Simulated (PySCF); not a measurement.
Field gradients from PBE0/pcSseg-1 densities (PySCF, non-relativistic) at GFN2-xTB geometries, isolated species, one conformer each; χzz is the principal value of largest magnitude, with Q(14N) = 0.02044 b. GFN2-xTB bond lengths can be off by several hundredths of an ångström, more for odd bonds, and the gradients follow them. These gradients aren't converged with respect to the basis.

**Question.** These 14N couplings (χzz in MHz, η) are listed in rising order: (-7.049, 0.33); (-6.622, 0.34); (-5.906, 0.10); (-5.668, 0.38); (-5.251, 0.31); (-4.622, 0.10). Assign them to: the pyridine-type nitrogen of `CC(C)c1cnc([SiH3])cp1`; the nitrile nitrogen of `C#C/C(C#N)=C/C=C(C=C)C=C`; N3 (hydrazine nitrogen) in `[CH2:1]=[CH:2][N:3]([CH3:4])[NH:5][CH2:6][CH3:7]`; N5 (hydrazine nitrogen) in `[CH3:1][C@H:2]1[CH2:3][CH2:4][N:5]([CH3:6])[NH:7]1`; the silicon-bound nitrogen of `CN(C)[Si@H]1[SiH2][SiH2]S[SiH2]1`; N5 (C=N nitrogen) in `[CH3:1][CH2:2][CH2:3]/[CH:4]=[N:5]/[NH:6][CH3:7]`.

**Answer.** -7.049 MHz, η 0.33: N5 (hydrazine nitrogen) in `[CH3:1][C@H:2]1[CH2:3][CH2:4][N:5]([CH3:6])[NH:7]1`; -6.622 MHz, η 0.34: N3 (hydrazine nitrogen) in `[CH2:1]=[CH:2][N:3]([CH3:4])[NH:5][CH2:6][CH3:7]`; -5.906 MHz, η 0.10: N5 (C=N nitrogen) in `[CH3:1][CH2:2][CH2:3]/[CH:4]=[N:5]/[NH:6][CH3:7]`; -5.668 MHz, η 0.38: the pyridine-type nitrogen of `CC(C)c1cnc([SiH3])cp1`; -5.251 MHz, η 0.31: the silicon-bound nitrogen of `CN(C)[Si@H]1[SiH2][SiH2]S[SiH2]1`; -4.622 MHz, η 0.10: the nitrile nitrogen of `C#C/C(C#N)=C/C=C(C=C)C=C`.

All sites together:

| nucleus | site | Vzz (au) | η | χzz (MHz) |
| --- | --- | --- | --- | --- |
| 14N | the pyridine-type nitrogen of CC(C)c1cnc([SiH3])cp1 | -1.180 | 0.38 | -5.668 |
| 14N | the nitrile nitrogen of C#C/C(C#N)=C/C=C(C=C)C=C | -0.962 | 0.10 | -4.622 |
| 14N | N3 (hydrazine nitrogen) in [CH2:1]=[CH:2][N:3]([CH3:4])[NH:5][CH2:6][CH3:7] | -1.379 | 0.34 | -6.622 |
| 14N | N5 (hydrazine nitrogen) in [CH3:1][C@H:2]1[CH2:3][CH2:4][N:5]([CH3:6])[NH:7]1 | -1.468 | 0.33 | -7.049 |
| 14N | the silicon-bound nitrogen of CN(C)[Si@H]1[SiH2][SiH2]S[SiH2]1 | -1.093 | 0.31 | -5.251 |
| 14N | N5 (C=N nitrogen) in [CH3:1][CH2:2][CH2:3]/[CH:4]=[N:5]/[NH:6][CH3:7] | -1.230 | 0.10 | -5.906 |

Timing: 6 timed runs behind this (PBE0/pcSseg-1 NMR shielding; inputs of 19 to 22 atoms) needed 26 s to 1.7 min of wall time each (median 57 s), on one thread of various AMD EPYC, Arm Neoverse and Intel Xeon processors (where recorded). Some hosts were shared with other jobs.
